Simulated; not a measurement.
Program: an electronic-structure code. Geometries: PBE0-D4/def2-TZVP. ΔE: electronic, gas phase. CCSD(T)/CBS is the MP2 limit (def2-TZVPP, def2-QZVPP) plus CCSD(T) − MP2 in def2-TZVPP, frozen cores. Functionals use def2-TZVPP. B3LYP here is the variant with VWN-RPA as its local correlation; programs differ in this. HSE06 is defined as in plane-wave codes. Elements past krypton have def2 core potentials. For Hf outer-core shells are correlated without core-valence functions, which leaves a few kJ/mol of doubt a bond. One conformer a species, not always the lowest.

`C#[C][Hf]([F])([F])[F]` + `OC[SiH2]S` → `C#[C][Hf]([OH])([F])[F]` + `FC[SiH2]S`  (redistribution)

Question: Is it downhill or uphill in electronic energy at CCSD(T)/CBS, and by how much? (An estimate is asked.)

Answer: The calculation gave: Uphill: ΔE = +10.4 kcal/mol.

Question: What do these levels give: r2SCAN-D4, B97M-V, r2SCAN0-D4, HSE06-D4, ωB97X-V, ωB97M-V, B3LYP, MP2/def2-SVP, HF/def2-TZVPP, CCSD/def2-TZVPP, HF/def2-QZVPP, SCS-MP2/def2-QZVPP? (Estimate.)

Answer: The calculation gave: r2SCAN-D4 10.9, B97M-V 11.1, r2SCAN0-D4 10.7, HSE06-D4 11.0, ωB97X-V 10.6, ωB97M-V 10.4, B3LYP 9.9, MP2/def2-SVP 11.4, HF/def2-TZVPP 9.1, CCSD/def2-TZVPP 10.2, HF/def2-QZVPP 9.3, SCS-MP2/def2-QZVPP 10.5 kcal/mol.

Largest T1 diagnostic among the species: 0.016.

Leaving LDA and LC-ωPBE aside and taking each functional with its dispersion term where it has one, the values, not all of them listed here, spread over 2.3 kcal/mol, from BHLYP-D4 to revPBE-D4. In def2-TZVPP, CCSD(T) changes the Hartree–Fock value by +1.4 kcal/mol (the triples alone add +0.2 kcal/mol) and MP2 changes it by +1.8 kcal/mol.

Wall times of runs on species here (7 to 10 atoms): revPBE-D4/def2-TZVPP single point (4 runs), 1.5 to 2.2 s each; r2SCAN-D4/def2-TZVPP single point (4 runs), 3.5 to 5.5 s each; B97M-V/def2-TZVPP single point (4 runs), 6.5 to 11 s each; CCSD(T)/def2-TZVPP single point (4 runs), 62 s to 4.4 min each. They ran on 2 to 4 threads of Arm Neoverse V1 or Arm Neoverse V2 (where recorded). Some hosts were shared, and the program was a development build.
